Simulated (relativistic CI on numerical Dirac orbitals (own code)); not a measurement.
# Line list: Forbidden lines, Mc LXXVII

Method of calculation: Dirac-Coulomb-Breit CI, separate exchange-only KLI orbitals for each configuration, QED by a radiative potential, unscaled Slater integrals (own radial code, finite nucleus).

Configurations in the expansion (outside the closed core [Ar] 3d10): 4s2 4p6 4d3, 4s2 4p6 4d2 4f, 4s2 4p5 4d4, 4s2 4p5 4d3 4f, 4s 4p6 4d4, 4s 4p6 4d3 4f, 4s2 4p6 4d 4f 5s, 4s2 4p6 4d2 5s, 4s2 4p6 4d2 5p, 4s2 4p5 4d3 5s, 4s2 4p6 4d2 5d, 4s2 4p6 4d2 5f, 4s2 4p6 4d 5s 5p, 4s2 4p6 4d2 5g, 4s2 4p5 4d3 5p, 4s 4p6 4d2 4f 5s, 4p6 4d4 4f, 4s2 4p6 4d2 6s, 4s 4p6 4d3 5s, 4s2 4p6 4d2 6p, 4s2 4p6 4d2 6f, 4s2 4p6 4d2 7p, 4s2 4p6 4d 4f2, 4s2 4p6 4f3, 4s2 4p5 4d 4f3, 4s 4p6 4d 4f3, 4s2 4p6 4f2 5s, 4s2 4p6 4d 5s2, 4s2 4p6 4f 5s2, 4s2 4p5 4d 4f 5s2, 4s 4p6 4d 4f 5s2, 4s2 4p6 4d 5p2, 4s2 4p6 4f 5p2, 4s2 4p5 4d 4f 5p2, 4s 4p6 4d 4f 5p2, 4s2 4p6 5s 5p2. Double excitations out of closed p, d and f shells are left out; levels of such configurations are missing from the list, as are those of other unlisted configurations, and high levels can miss mixing partners. These lack a partner that the ground configuration has and come out too high: 4s2 4p6 4d2 5p, 4s2 4p5 4d3 5s, 4s2 4p6 4d2 5d, 4s2 4p6 4d2 5f, 4s2 4p6 4d2 5g.

| λ vac (Å) | Lower | Upper | Type | A (s⁻¹) | E lower (Ry) | E upper (Ry) |
| --- | --- | --- | --- | --- | --- | --- |
| 63.113 | 4s2 4p6 4d3 4P_3/2 [11] | 4s2 4p6 4d3 2D_5/2 [37] | M1 | 3.18e+07 | 26.8424 | 41.2810 |
| 63.783 | 4s2 4p6 4d3 4P_5/2 [12] | 4s2 4p6 4d3 2D_5/2 [37] | M1 | 2.74e+07 | 26.9941 | 41.2810 |
| 64.844 | 4s2 4p6 4d3 2G_7/2 [5] | 4s2 4p6 4d3 2F_7/2 [15] | M1 | 1.12e+07 | 13.5028 | 27.5561 |
| 65.390 | 4s2 4p6 4d3 4F_5/2 [2] | 4s2 4p6 4d3 4P_3/2 [11] | M1 | 2.47e+07 | 12.9065 | 26.8424 |
| 65.588 | 4s2 4p6 4d3 2D_5/2 [7] | 4s2 4p6 4d3 2D_3/2 [17] | M1 | 3.07e+07 | 14.8828 | 28.7765 |
| 65.622 | 4s2 4p6 4d3 4P_3/2 [11] | 4s2 4p6 4d3 2P_3/2 [36] | M1 | 3.81e+07 | 26.8424 | 40.7289 |
| 66.029 | 4s2 4p6 4d3 4P_3/2 [3] | 4s2 4p6 4d3 4P_5/2 [12] | M1 | 3.58e+07 | 13.1931 | 26.9941 |
| 66.467 | 4s2 4p6 4d3 4F_7/2 [9] | 4s2 4p6 4d3 2G_9/2 [33] | M1 | 5.69e+07 | 26.2853 | 39.9953 |
| 66.763 | 4s2 4p6 4d3 4P_3/2 [3] | 4s2 4p6 4d3 4P_3/2 [11] | M1 | 5.99e+07 | 13.1931 | 26.8424 |
| 66.813 | 4s2 4p6 4d3 2H_9/2 [4] | 4s2 4p6 4d3 2H_11/2 [14] | M1 | 2.06e+07 | 13.4442 | 27.0832 |
| 67.474 | 4s2 4p6 4d3 4P_1/2 [6] | 4s2 4p6 4d3 2P_1/2 [13] | M1 | 6.39e+07 | 13.5099 | 27.0155 |
| 67.959 | 4s2 4p6 4d3 4F_9/2 [10] | 4s2 4p6 4d3 2G_9/2 [33] | M1 | 4.12e+07 | 26.5861 | 39.9953 |
| 68.113 | 4s2 4p6 4d3 4F_5/2 [2] | 4s2 4p6 4d3 4F_7/2 [9] | M1 | 7.56e+07 | 12.9065 | 26.2853 |
| 69.071 | 4s2 4p6 4d3 2D_3/2 [1] | 4s2 4p6 4d3 4P_3/2 [3] | M1 | 4.47e+07 | 0.0000 | 13.1931 |
| 69.341 | 4s2 4p6 4d3 2H_9/2 [4] | 4s2 4p6 4d3 4F_9/2 [10] | M1 | 3.60e+07 | 13.4442 | 26.5861 |
| 69.651 | 4s2 4p6 4d3 2G_7/2 [5] | 4s2 4p6 4d3 4F_9/2 [10] | M1 | 2.02e+07 | 13.5028 | 26.5861 |
| 70.605 | 4s2 4p6 4d3 2D_3/2 [1] | 4s2 4p6 4d3 4F_5/2 [2] | M1 | 5.79e+07 | 0.0000 | 12.9065 |
| 71.290 | 4s2 4p6 4d3 2G_7/2 [5] | 4s2 4p6 4d3 4F_7/2 [9] | M1 | 1.84e+07 | 13.5028 | 26.2853 |
| 71.560 | 4s2 4p6 4d3 2D_5/2 [7] | 4s2 4p6 4d3 2F_5/2 [16] | M1 | 1.92e+07 | 14.8828 | 27.6171 |
| 74.248 | 4s2 4p6 4d2 4f 4I°_11/2 [43] | 4s2 4p6 4d2 4f 4I°_13/2 [111] | M1 | 4.18e+07 | 45.8346 | 58.1079 |

Terms are leading LS components. Brackets give the number of a level in order of energy, since labels repeat. The list gives strong lines, with weight on those to low levels, among the lowest 400 of 9541 levels, so that lines to higher ones, which can be the strongest, are missing. Levels whose partners in the same complex of configurations lie outside the list can be far off, and so can their lines. Rates are taken at the computed energies, electric ones in the length gauge.

At this charge energies of transitions that change n are usually good to better than 1 %, and those within a shell (Δn = 0) to a few per cent.

LS names give the leading component of a level, which can be under half, so a name can repeat, a term be missing and a line seem to break the LS rules.

The run behind this took 14 s of wall time on one thread of Intel Xeon 6975P-C (Granite Rapids). The host was shared, so the time is rough.
